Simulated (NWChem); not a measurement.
System: InH5O; SMILES of its parts O.[InH3]

The following NWChem deck was run.

```
start job
memory heap 200 mb stack 900 mb global 1100 mb
geometry units angstroms noautoz
  In    -0.042986    -0.387042     0.019150
  H      1.588242    -0.383629    -0.634897
  H     -0.227021    -0.413200     1.766767
  H     -1.400705    -0.752754    -1.011548
  O     -0.133153     2.058135    -0.019140
  H      0.751340     2.350513    -0.313834
  H     -0.179068     2.335648     0.916559
end
basis spherical
  * library def2-svp
end
ecp
  In library def2-ecp
end
dft
  xc becke88 lyp
  iterations 150
  mulliken
end
task dft energy
```

All runs use the structure optimised with PBE-D3(BJ)/def2-SVP. def2 effective core potentials on In; no spin-orbit coupling.

Task: Give the results of this calculation. (BLYP/def2-SVP with def2 effective core potentials on In.) Quantities: energy (Ha); highest occupied level (eV); orbital gap (eV); dipole (D).

Result: The energy (Ha) is -268.19, the highest occupied level (eV) comes out as -6.19 and the orbital gap (eV) comes out as 4.74. The dipole (D) is 3.58.
